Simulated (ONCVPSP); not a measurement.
**Plane-wave convergence, ONCV potential for thorium**

ONCVPSP 4.0.1 input, shortened (lines: element, Z, core and valence counts, functional; n l f; lmax; l rc ep ncon nbas qcut; lloc lpopt rc5 dvloc0; l nproj debl; icmod fcfact rcfact), LDA (Perdew-Wang 92), scalar-relativistic:

```
  Th 90.00   12    5  -001012      upf
    1    0    2.00
    2    0    2.00
    2    1    6.00
    3    0    2.00
    3    1    6.00
    3    2   10.00
    4    0    2.00
    4    1    6.00
    4    2   10.00
    4    3   14.00
    5    0    2.00
    5    1    6.00
    5    2   10.00
    6    0    2.00
    6    1    6.00
    6    2    2.00
    7    0    2.00
    3
    0    2.20    0.00    4    7    4.70
    1    2.50    0.00    4    7    4.30
    2    1.80    0.00    4    9   10.00
    3    2.40    0.07    5    8    5.20
    4    5    1.80    0.00
    0    3    2.50
    1    2    3.40
    2    2    0.90
    3    2    0.80
    3    4.50    1.20
```

In the f channel the program set the typed energies aside and used -0.147, 0.653 Ha.

Problem. For each optimised wave give the share of its norm inside rc, the residual kinetic energy above qcut (Ha) and the cutoffs (Ha) for errors of 10, 1, 0.1 and 0.01 mHa per electron.

Solution.

| wave | norm inside rc | residual KE | 10 mHa | 1 mHa | 0.1 mHa | 0.01 mHa |
| --- | --- | --- | --- | --- | --- | --- |
| 6s | 0.909 | 1.8e-04 | 7.4 | 9.5 | 14.0 | 26.5 |
| 7s | 0.061 | 1.3e-04 | 6.3 | 9.0 | 11.7 | 26.3 |
| s projector 3 | 0.117 | 2.0e-03 | 9.1 | 12.1 | 22.9 | 37.7 |
| 6p | 0.853 | 1.4e-04 | 3.2 | 6.9 | 10.0 | 23.0 |
| p projector 2 | 0.151 | 2.1e-03 | 7.0 | 12.6 | 29.4 | 34.1 |
| 5d | 0.987 | 3.6e-08 | 28.8 | 34.3 | 39.1 | 42.7 |
| 6d | 0.109 | 4.0e-08 | 24.3 | 31.4 | 37.2 | 41.8 |
| f projector 1 | 0.868 | 3.8e-02 | 24.1 | 42.0 | 47.2 | 55.7 |
| f projector 2 | 0.168 | 3.4e-02 | 15.6 | 29.2 | 47.4 | 53.6 |

The occupied waves need 34 Ha and 39 Ha for 1 and 0.1 mHa. Note: no bound ghost flagged; GHOST(+) flagged for s at 121.8 eV.

Cost: the ONCVPSP run behind this took 5.9 s of wall time on one thread (processor not recorded).
